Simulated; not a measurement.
The same path of FH + GeH4 (7 atoms, charge 0, multiplicity 1) was run twice with different band settings. Lost on the way: Ge1–H2, F6–H7. Made: Ge1–F6, H2–H7.

All numbers below come from an electronic-structure code, RKS PBE0-D4/def2-mTZVP.

Relaxed end points:

```xyz
7
Properties=species:S:1:pos:R:3
Ge 0.317 0.000 -0.229
H -0.040 0.000 1.277
H 1.845 0.000 -0.340
H -0.276 1.260 -0.866
H -0.277 -1.260 -0.866
F -2.690 0.000 1.922
H -1.765 0.000 1.836
```

```xyz
7
Properties=species:S:1:pos:R:3
Ge -0.287 0.000 -0.729
H -0.283 0.000 3.331
H 0.913 0.000 0.225
H -0.359 1.275 -1.579
H -0.359 -1.275 -1.579
F -1.717 0.000 0.275
H -0.795 0.000 2.790
```

Common settings: movable images 5; climbing image yes; spring 5.0 eV/Å²; start path through a guess of the saddle point; force threshold 0.05 eV/Å; iteration limit 60; end points relaxed.

| run | optimiser | largest step |
| --- | --- | --- |
| 1 | quadratic models (default) | default |
| 2 | lbfgs | 0.5 Å |

Problem. What does each run give, and how far can it be trusted?

Solution. Run 1: converged after 11 iterations, highest image 1.766 eV above the first end. Neighbouring images differ by up to 1.4 eV, so the band resolves the path poorly. A vibrational analysis at the climbing image gives 2 clearly imaginary modes (1256i, 143i cm⁻¹): a point of higher order, so a lower path passes nearby.
Run 2: converged after 46 iterations, highest image 1.766 eV above the first end. Neighbouring images differ by up to 1.4 eV, so the band resolves the path poorly. Another band between the same ends (5 images) ends at a top of the same energy, where a vibrational analysis finds 2 clearly imaginary modes.
The orbitals stay closed-shell, which can raise the energy where a bond breaks towards radicals; this wasn't checked here.

Wall time of the runs: PBE0-D4/def2-mTZVP relaxation (2 runs, 7 atoms), 16 to 35 s each; PBE0-D4/def2-mTZVP vibrational analysis, 61 s; PBE0-D4/def2-mTZVP path search (2 runs, 7 atoms), 1.9 to 7.2 min each. They ran on one thread of Intel Xeon at 2.7 GHz. Launch command: `dft run input.yaml --threads 1 --pin off --max-ram 2048MiB --backend cpu --events-out ev --progress --plain --runs-dir out`. Each time covers all that its run computed. The hosts were shared, so the times are rough. The program was a development build.
